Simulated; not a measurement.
C3H9NSi can be A, `C/C=N\[SiH2]C`, or B, `C=CCN[SiH3]`.

Computed with an electronic-structure code on PBE0-D4/def2-TZVP structures; ΔE is electronic, products minus reactants. CCSD(T)/CBS adds triple-zeta CCSD(T) − MP2 to the extrapolated MP2 energy (def2 sets, frozen cores). Functionals use def2-TZVPP. B3LYP here is the variant with VWN-RPA as its local correlation; programs differ in this. One conformer a species, not always the lowest.

A:

Z-matrix (Å, degrees):
```
C
C 1 1.496
H 1 1.095 2 109.5
H 1 1.095 2 109.8 3 -116.4
H 1 1.090 2 112.4 3 121.6
N 2 1.258 1 128.6 3 -120.0
H 2 1.102 1 113.7 3 59.7
Si 6 1.733 2 132.9 1 -0.6
C 8 1.863 6 107.8 2 -126.9
H 8 1.487 6 106.1 2 114.1
H 8 1.498 6 115.6 2 -4.8
H 9 1.093 8 110.7 6 64.3
H 9 1.092 8 110.5 6 -55.6
H 9 1.093 8 110.6 6 -175.9
```

B:

```xyz
14

C     0.527   -1.700    1.884
C     0.662   -0.904    0.833
C    -0.020    0.420    0.687
N    -0.870    0.498   -0.486
Si   -0.369    1.169   -1.985
H    -0.093   -1.416    2.729
H     1.031   -2.658    1.944
H     1.280   -1.213   -0.007
H     0.733    1.214    0.610
H    -0.598    0.634    1.594
H    -1.591   -0.207   -0.497
H     0.141    2.545   -1.741
H     0.724    0.428   -2.687
H    -1.555    1.192   -2.879
```

Question: Which isomer does CCSD(T)/CBS put lower? Give the gap. (An estimate is asked.)

Answer: Computed: A, by 14.8 kcal/mol.

Question: Give E(B) − E(A) in kcal/mol with B2PLYP, PBE0-D4, ωB97M-V, CCSD/def2-TZVPP, B3LYP, HF/def2-TZVPP, LDA (SPW92). (Estimate.)

Answer: Computed: B2PLYP 16.2, PBE0-D4 16.5, ωB97M-V 16.0, CCSD/def2-TZVPP 14.7, B3LYP 16.4, HF/def2-TZVPP 14.5, LDA (SPW92) 15.3. None reverses the order clearly.

Question: Does the order hold for the free energy at 298.15 K (harmonic terms from PBE0-D4)? (An estimate is asked.)

Answer: The calculation gave: Yes: G(B) − G(A) = +15.0 kcal/mol, for one conformer each. Modes under 60 cm⁻¹, often nearly free rotors, make the harmonic entropy too high.

Largest T1 diagnostic: 0.012.

From r2SCAN to r2SCAN0 (25 % exact exchange), in def2-TZVPP and without D4, E(B) − E(A) moves by −1.0 kcal/mol. Leaving LDA and LC-ωPBE aside and taking each functional with its dispersion term where it has one, the values, not all of them listed here, spread over 3.0 kcal/mol, from BHLYP-D4 to B97M-V. LDA lies −2.1 kcal/mol from PBE without D4.

Wall times of runs on species here (14 atoms): LC-wPBE/def2-TZVPP single point (2 runs), 3.4 to 3.5 s each; PBE0-D4/def2-TZVPP single point (2 runs), 3.6 to 4.2 s each; B97M-V/def2-TZVPP single point (2 runs), 12 to 13 s each; wB97M-V/def2-TZVPP single point (2 runs), 15 to 16 s each; PBE0-D4/def2-TZVP vibrational analysis (2 runs), 3.8 to 4.2 min each; CCSD(T)/def2-TZVPP single point (2 runs), 5.1 to 5.4 min each. They ran on 4 threads of Arm Neoverse V1 (where recorded). Some hosts were shared, so the times are rough. The program was a development build.
